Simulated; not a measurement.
Coulomb parameter of the 5f shell of the nobelium ion No3+ in the model configuration [Rn] 5f11.5 7s1.5, as a second difference U = [E(n + 0.5) + E(n - 0.5) - 2 E(n)] / (0.5)^2 with all orbitals relaxed. "Bare": the charge of the atom changes with n. "Screened": the 7s shell takes up the change at fixed total charge, which measures U(5f,5f) + U(7s,7s) - 2 U(5f,7s). All-electron calculation, scalar-relativistic Kohn-Sham, LDA (Slater exchange, Perdew-Wang correlation), spin-unpolarised, spherical densities, finite nucleus; Fermi nuclear charge, rms radius 5.9 fm (estimated from 0.836 A^(1/3) + 0.57 fm). Program: a radial shooting solver on a logarithmic mesh with Libxc functionals.

case	configuration	E - E(n) (eV)
start	[Rn] 5f11.5 7s1.5	0.000
bare +0.5	[Rn] 5f12 7s1.5	-21.834
bare -0.5	[Rn] 5f11 7s1.5	26.183
screened +0.5	[Rn] 5f12 7s1	-8.946
screened -0.5	[Rn] 5f11 7s2	10.331

U(bare) = 17.396 eV, U(screened by 7s) = 5.542 eV, against the Slater integral F0(5f,5f) = 25.589 eV with frozen orbitals.

Run times: 5 timed runs behind this took 0.25 to 0.26 s of wall time each (median 0.26 s), on one thread (processor not recorded).
